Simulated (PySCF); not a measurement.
Someone meant to run M06L/aug-cc-pVDZ (PySCF) on Cl2, charge +1, doublet, geometry from GFN2-xTB (a state made from the parent by changing its charge; the spin is typed, not shown lowest).

Input for PySCF:
```python
from pyscf import gto, scf, dft

mol = gto.M(
    atom='''
CI   -0.00000000   -0.00000000   -0.98043196
Cl    0.00000000    0.00000000    0.98043196
''',
    basis='aug-cc-pvdz',
    charge=1,
    spin=1,
    verbose=4,
)

mf = dft.UKS(mol)
mf.xc = 'm06l'
mf.kernel()
```

It wrote (shortened):

```
Traceback (most recent call last):
  File "input.py", line 3, in <module>
  File "site-packages/pyscf/gto/mole.py", line 119, in M
  File "site-packages/pyscf/gto/mole.py", line 2558, in build
  File "site-packages/pyscf/gto/mole.py", line 394, in format_atom
  File "site-packages/pyscf/gto/mole.py", line 394, in <listcomp>
  File "site-packages/pyscf/gto/mole.py", line 373, in str2atm
  File "site-packages/pyscf/data/elements.py", line 1218, in _atom_symbol
RuntimeError: Unsupported atom symbol CI
```

Problem. Find the mistake and give the fix.

Solution. The element symbol of atom 1 was typed as CI. The program stops before any SCF cycle: `RuntimeError: Unsupported atom symbol CI`. Mend: type Cl.
```diff
     atom='''
-CI   -0.00000000   -0.00000000   -0.98043196
+Cl   -0.00000000   -0.00000000   -0.98043196
```
The mended run converges to -919.93820 Eh.
